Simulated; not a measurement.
No73+, 29 electrons, occupied as [Ar] 3d10 4s1 (the NIST ground configuration).

Calculated with a radial shooting solver on a logarithmic mesh with Libxc functionals: Dirac Kohn-Sham, exchange-only PBE, spin-unpolarised, spherical densities, finite nucleus; Fermi nuclear charge, rms radius 5.9 fm (estimated from 0.836 A^(1/3) + 0.57 fm).

Energy parts (eV):
| part | energy |
|---|---|
| total | -859321.06 |
| kinetic | 1156496.28 |
| electron-nucleus | -2124593.18 |
| Hartree | 119079.16 |
| exchange | -10303.32 |

Orbitals (lengths in bohr, moments of r in powers of bohr):
orbital  occ.  eigenvalue (eV)  <1/r>  small-component weight
1s1/2       2        -154657.6  149.5                1.63e-01
2s1/2       2        -34141.65  38.90                3.94e-02
2p1/2       2        -33288.55  39.01                3.97e-02
2p3/2       4        -26762.80  25.79                3.20e-02
3s1/2       2        -12352.90  14.24                1.42e-02
3p1/2       2        -11968.18  14.18                1.42e-02
3p3/2       4        -10352.11  10.66                1.21e-02
3d3/2       4        -9775.391  10.53                1.18e-02
3d5/2       6        -9462.733  9.903                1.13e-02
4s1/2       1        -6186.170  6.899                6.73e-03
4p1/2       0        -6015.348  6.833                6.66e-03
4p3/2       0        -5432.249  5.572                5.94e-03
5s1/2       0        -3709.709  4.064                3.95e-03

The highest occupied level is 4s1/2 at -6186.2 eV. For comparison, the ionisation energy in NIST's Atomic Spectra Database is 6210 eV (theoretical). In exact Kohn-Sham theory the highest level is minus the ionisation energy, but local and semilocal functionals leave it too shallow, through self-interaction and a potential that decays too fast; potentials with the right tail come closer. The electron density at the nucleus is 1.44e+07 e/bohr^3.

Beside tabulated values, note that spin-unpolarised runs miss the spin-polarisation part of the exchange energy of open shells.

The calculation behind this took 0.08 s on one thread (processor not recorded).
